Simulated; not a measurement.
The numbers below are computed, except where a source is named.
Problem. The mean radii <r> (bohr) of the occupied orbitals of an atom or ion are listed with their occupations. Level of theory: non-relativistic Kohn-Sham, LDA (Slater exchange, Perdew-Wang correlation), spin-unpolarised, spherical densities, point nucleus (a radial shooting solver on a logarithmic mesh with Libxc functionals).

orbital  occ.      <r>
1s          2  0.01482
2s          2  0.06178
2p          6  0.05202
3s          2   0.1524
3p          6   0.1441
3d         10   0.1243
4s          2   0.3175
4p          6   0.3149
4d         10   0.3067
4f         14   0.2853
5s          2   0.5970
5p          6   0.6071
5d          4   0.6273

Name the element and its charge.

Solution. Z = 102, nobelium, charge +30: No30+ in [Xe] 4f14 5d4. The 1s radius gives Z: for a bare nucleus <r> = 1.5/Z, 0.01471 bohr for Z = 102, and screening makes it slightly larger (0.01482 here). The occupations add up to 72, and the charge is Z minus that.

Cost: the calculation behind this took 0.1 s on one thread (processor not recorded).
